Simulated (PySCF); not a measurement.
**Assigning NMR signals**

Molfile (atoms numbered from 1):
```
C8H9F
     RDKit          3D

 18 18  0  0  0  0  0  0  0  0999 V2000
    2.8976   -0.2426    0.1672 C   0  0  0  0  0  0  0  0  0  0  0  0
    1.4083   -0.1032    0.0898 C   0  0  0  0  0  0  0  0  0  0  0  0
    0.8220    1.0398   -0.4388 C   0  0  0  0  0  0  0  0  0  0  0  0
   -0.5530    1.1616   -0.5251 C   0  0  0  0  0  0  0  0  0  0  0  0
   -1.3979    0.1501   -0.0891 C   0  0  0  0  0  0  0  0  0  0  0  0
   -2.8880    0.2563   -0.1815 C   0  0  0  0  0  0  0  0  0  0  0  0
   -0.7906   -0.9854    0.4324 C   0  0  0  0  0  0  0  0  0  0  0  0
   -1.5722   -2.0004    0.8742 F   0  0  0  0  0  0  0  0  0  0  0  0
    0.5790   -1.1265    0.5291 C   0  0  0  0  0  0  0  0  0  0  0  0
    3.3707    0.7284    0.2921 H   0  0  0  0  0  0  0  0  0  0  0  0
    3.1843   -0.8855    0.9956 H   0  0  0  0  0  0  0  0  0  0  0  0
    3.2777   -0.6873   -0.7531 H   0  0  0  0  0  0  0  0  0  0  0  0
    1.4509    1.8467   -0.7855 H   0  0  0  0  0  0  0  0  0  0  0  0
   -0.9855    2.0619   -0.9369 H   0  0  0  0  0  0  0  0  0  0  0  0
   -3.3565   -0.1741    0.7012 H   0  0  0  0  0  0  0  0  0  0  0  0
   -3.2496   -0.2944   -1.0505 H   0  0  0  0  0  0  0  0  0  0  0  0
   -3.1935    1.2947   -0.2797 H   0  0  0  0  0  0  0  0  0  0  0  0
    0.9875   -2.0338    0.9470 H   0  0  0  0  0  0  0  0  0  0  0  0
  1  2  1  0
  2  3  1  0
  3  4  2  0
  4  5  1  0
  5  6  1  0
  5  7  2  0
  7  8  1  0
  7  9  1  0
  9  2  2  0
  1 10  1  0
  1 11  1  0
  1 12  1  0
  3 13  1  0
  4 14  1  0
  6 15  1  0
  6 16  1  0
  6 17  1  0
  9 18  1  0
M  END
```

Theoretical values (PySCF): NMR shieldings at PBE0/pcSseg-1/GIAO, GFN2-xTB geometry. Isolated molecule, relativity neglected, rapidly exchanging positions averaged, single conformer.

Referencing at the same level of theory: TMS for 13C (σref 186.93) and 1H (σref 31.72).

(1) Assign these signals to the numbered atoms. 13C{1H} NMR (computed): δ 171.2 (C), 143.2 (C), 136.6 (CH), 129.3 (CH), 127.6 (C), 121.2 (CH), 23.7 (CH3), 17.2 (CH3).

(2) Assign these signals to the numbered atoms. 1H NMR (300 MHz, computed): δ 7.40 (m, 1H), 7.14 (d, 1H), 7.14 (m, 1H), 2.46 (s, 3H), 2.41 (s, 3H).

## Answers

(1) 
171.2 → C7, aromatic carbon bearing fluorine: σ withdrawal by the attached heteroatom moves it downfield of the ring CH carbons
143.2 → C2, substituted aromatic carbon
136.6 → C4, aromatic CH: the aromatic region
129.3 → C3, aromatic CH
127.6 → C5, substituted aromatic carbon
121.2 → C9, aromatic CH
23.7 → C1, methyl carbon on an aromatic ring: a saturated carbon with 1 carbon neighbour and no heteroatom attached
17.2 → C6, methyl carbon on an aromatic ring

C3 and C5 lie closer than the usual error of such a calculation, so a measured spectrum could show them in the other order.

(2) 
| δ (ppm) | atoms | environment | reason |
| --- | --- | --- | --- |
| 7.40 | H14 | hydrogen on an aromatic CH | the ring current deshields protons in the ring plane |
| 7.14 | H13 | hydrogen on an aromatic CH | – |
| 7.14 | H18 | hydrogen on an aromatic CH | – |
| 2.46 | H10/H11/H12 | hydrogen on a methyl carbon on an aromatic ring | benzylic-type position, deshielded by the ring |
| 2.41 | H15/H16/H17 | hydrogen on a methyl carbon on an aromatic ring | – |

H13 and H18; H10/H11/H12 and H15/H16/H17 lie closer than the usual error of such a calculation, so a measured spectrum could show them in the other order.

Splittings by 19F in the carbon and heteronuclear signals aren't shown, as no couplings were computed. Shifts are as computed. Against solution values, carbons near 30 ppm lie about +3 ppm off and those near 130 ppm about +5 ppm. Of 1211 compounds with measured shifts, 218 miss one by over three times the rms of a fit or turn the order of signals round; such compounds aren't used in these exercises. No couplings were computed; multiplicities are counted from neighbouring protons, with m where these are inequivalent, close in shift, in a saturated or five-membered ring or joined by F or P, and br s for small geminal =CH2 splittings.

The PBE0/pcSseg-1 NMR shielding run behind this (18 atoms in its input) needed 81 s on one thread of Intel Xeon at 2.5 GHz, with a peak memory of 0.86 GiB. The host was shared, so the time is rough.
